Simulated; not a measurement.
Basis sets compared for trans-NiMe2(CO)2 (C₄H₆NiO₂). Total charge 0; singlet. Geometry PBE-D4/def2-SVP. The program on 4 threads of AMD EPYC 7B13 on a shared host; times are rough, and most runs start from earlier orbitals.

Cartesian coordinates in Å:
```
C -0.516 -0.798 -1.775
C -1.549 -0.497 0.682
C 0.526 0.773 1.772
C 1.531 0.535 -0.687
Ni -0.001 -0.004 -0.005
O -2.561 -0.809 1.140
O 2.534 0.897 -1.129
H -1.609 -0.763 -1.950
H -0.196 -1.861 -1.737
H -0.010 -0.306 -2.628
H 0.177 1.828 1.772
H 1.623 0.764 1.925
H 0.051 0.244 2.620
```

The restricted singlet is unstable towards broken spin symmetry in Hartree–Fock (as tested in another run); at PBE-D4/def2-SVP, PBE-D4/def2-TZVP, PBE0-D4/def2-SVP, PBE0-D4/def2-TZVP this wasn't settled. No other spin state of charge 0 was run. Another isomer (singlet) lies 0.02 eV lower at PBE0-D4/def2-TZVP; other spin states weren't run for this one.

Binding counts from free atoms (C triplet, Ni triplet, O triplet, H doublet) in the same basis, without a counterpoise term.

```json
{"level": "PBE-D4/def2-SVP", "functions": "145", "energy (Eh)": "-1813.8189", "HOMO (eV)": "-5.51", "LUMO (eV)": "-3.12", "binding per atom (eV)": "4.61", "wall time": "1.6 s"}
{"level": "PBE0-D4/def2-SVP", "functions": "145", "energy (Eh)": "-1813.7795", "HOMO (eV)": "-6.99", "LUMO (eV)": "-2.24", "binding per atom (eV)": "4.35", "wall time": "2.3 s"}
```

(1) Estimate the rows for PBE-D4/def2-TZVP (with forces), PBE0-D4/def2-TZVP.

Answers

(1) 
```csv
level,functions,energy (Eh),HOMO (eV),LUMO (eV),binding per atom (eV),wall time
PBE-D4/def2-TZVP (with forces),267,-1814.3944,-5.82,-3.29,4.51,3.4 s
PBE0-D4/def2-TZVP,267,-1814.3461,-7.08,-2.36,4.27,5.5 s
```
